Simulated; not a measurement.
**Energy profile**

The step: CH₃Cl₂Ga ([CH3][Ga]([Cl])[Cl]) + C₃H₉ClSi (C[Si](C)(C)Cl) → GaCl₃ ([Cl][Ga]([Cl])[Cl]) + C₄H₁₂Si (C[Si](C)(C)C); bonds formed: C2–Si5; dative contacts that become bonds: Ga1–Cl6; bonds broken: Ga1–C2, Si5–Cl6 (atoms numbered as in the saddle structure below).

```
21
angstrom
Ga 0.2169 -1.4897 1.8886
C -1.1637 -0.0119 1.6308
Cl -0.0030 -3.1068 0.4271
Cl 0.1380 -2.2037 3.9228
Si 0.2369 0.3188 -0.6073
Cl 2.1214 -0.3695 1.4969
C 0.5701 2.1182 -0.3241
C -1.4173 -0.0806 -1.3421
C 1.5460 -0.5837 -1.5508
H -1.0647 0.9771 1.1808
H -1.1921 0.2119 2.7048
H -2.1125 -0.4487 1.3229
H 0.9413 2.5201 -1.2739
H 1.3418 2.2670 0.4299
H -0.3244 2.6758 -0.0441
H -2.2364 0.5095 -0.9343
H -1.3336 0.1279 -2.4155
H -1.6396 -1.1433 -1.2278
H 1.3116 -0.4405 -2.6136
H 1.5236 -1.6521 -1.3385
H 2.5395 -0.1959 -1.3328
```

Electronic energies by CCSD(T) at an estimated basis limit (MP2 extrapolated from triple and quadruple zeta, plus CCSD(T) − MP2 in triple zeta), on PBE0-D4/def2-TZVP structures; C4H12Cl3GaSi, singlet; no counterpoise correction. Basis: def2-TZVPP and def2-QZVPP; cores frozen in the correlated methods. Filled d shells of the heavier atoms are correlated. The def2 sets are not built for correlating such inner shells, so the correlated values are less sure here. Extrapolation: Hartree–Fock as exp(−7.88 √X), correlation as X^−2.97.

Question: Give the profile in kJ/mol, counted from the separated reactants. (Judge from chemistry; the value comes from the calculation.)

Answer: The calculation gives:
```
                                                                                                                                                                                                                        point  kJ/mol
separated: CH3Cl2Ga (linked as [CH3][Ga]([Cl])[Cl]; Ga1, C2, Cl3, Cl4, H10, H11, H12; singlet) + C3H9ClSi (linked as [CH3][Si]([CH3])([CH3])[Cl]; Si5, Cl6, C7, C8, C9, H13, H14, H15, H16, H17, H18, H19, H20, H21; singlet)     0.0
                                                                                                                                                                                                              start structure   -45.2
                                                                                                                                                                                                                       saddle   127.3
                                                                                                                                                                                                                end structure    -9.1
    separated: GaCl3 (linked as [Cl][Ga]([Cl])[Cl]; Ga1, Cl3, Cl4, Cl6; singlet) + C4H12Si (linked as [CH3][Si]([CH3])([CH3])[CH3]; C2, Si5, C7, C8, C9, H10, H11, H12, H13, H14, H15, H16, H17, H18, H19, H20, H21; singlet)    18.8
```

T1 diagnostic: at most 0.011.

Ligand swaps between two centres remove the fluorinated layer in thermal atomic layer etching, and scramble precursors in the gas phase.

For scale, one of the runs: CCSD(T)/def2-TZVPP, 508 basis functions, launched by `dft run in.yaml --threads 11 --pin off --events-out ev --progress --plain --max-ram 120832MiB --backend cuda --devices 0, --max-vram 75GiB`. Hardware: 11 CPU threads of an AMD EPYC 7R13 and one NVIDIA H100, shared host. Wall time 42 s; peak host memory 1.3 GiB.
